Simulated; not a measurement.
Be IV, configuration 2p1 (not the ground configuration).

Method: Dirac Kohn-Sham, RPBE, spin-unpolarised, spherical densities, point nucleus; open shells fill j = l - 1/2 first; computed with a radial shooting solver on a logarithmic mesh with Libxc functionals.

Energy parts (eV):
| part | energy |
|---|---|
| total | -53.223 |
| kinetic | 52.843 |
| electron-nucleus | -107.264 |
| Hartree | 9.733 |
| exchange-correlation | -8.536 |

Orbitals (lengths in bohr, moments of r in powers of bohr; r(max) is where P^2 peaks; r(90%) holds 90 % of the orbital's charge):
orbital  occ.  eigenvalue (eV)  r(90%)  r(max)   <1/r>    <r>
2p1/2       1         -45.7770    2.04   1.010  0.9855  1.271
2p3/2       0         -45.7661    2.04   1.010  0.9851  1.271

The highest occupied level is 2p1/2 at -45.777 eV. Summed over all electrons, <r^2> = 1.945 bohr^2, which gives a Langevin (diamagnetic) susceptibility term of -1.54 x 10^-6 cm^3/mol. The density falls to 0.001 e/bohr^3 at r = 2.52 bohr.

The run behind this needed 0.03 s of wall time on one thread (processor not recorded).
